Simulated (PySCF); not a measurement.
Finite-field polarisability of Li⁻ (lithium, charge -1)

[He] 2s2, closed-shell 1S. Calculation: PySCF 2.14, in dyall-acv3z (15s9p3d, 57 functions); the non-relativistic Hamiltonian (point nucleus). Frozen: 1s2. Energy changes in a uniform field (μhartree):

```json
{"axis": "x", "F (au)": "0.00042", "HF": "-101.150", "MP2": "-91.313", "CCSD": "-67.168", "CCSD(T)": "-67.168"}
{"axis": "x", "F (au)": "0.00084", "HF": "-404.265", "MP2": "-366.882", "CCSD": "-270.748", "CCSD(T)": "-270.748"}
```

Derive α along x at CCSD(T) from the two fields.

With ΔE = −αF²/2 − γF⁴/24, α = −(16 ΔE(F) − ΔE(2F))/(6F²) = 759.6 bohr³.

And the mean polarisability at each level?

HF 1147, MP2 1034, CCSD 759.6, CCSD(T) 759.6 bohr³.

The polarisability of an anion needs two sets of diffuse s and p functions; this basis lacks them, so these values show the method and not the converged property.
